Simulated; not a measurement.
Results at the PBE0-D4/def2-TZVP geometry: size of the dipole moment (ωB97M-V/def2-TZVPP) 1.51 D; HOMO–LUMO gap (ωB97M-V/def2-TZVPP) 9.47 eV; HOMO energy (B3LYP/def2-TZVPP) -6.23 eV.

(1) Which molecule gave them?
A. `O[SiH]1CC=C1F`
B. `[GeH3][SiH]1BO1`
C. `C/C(F)=C1\O[SiH2]1`
D. `C#C[SiH](F)OC`

Answers

(1) C. The others give `C#C[SiH](F)OC`: 2.14, 12.50, -8.32; `[GeH3][SiH]1BO1`: 1.13, 9.78, -6.79; `O[SiH]1CC=C1F`: 1.92, 11.31, -7.30.

B3LYP here is the variant with VWN-RPA as its local correlation; programs differ in this.

Wall times of runs on species here: PBE0-D4/def2-TZVP vibrational analysis (2 runs), 37 s to 3.2 min each. They ran on 4 threads of AMD EPYC 9R45 or Arm Neoverse V1. Shared hosts; development build.
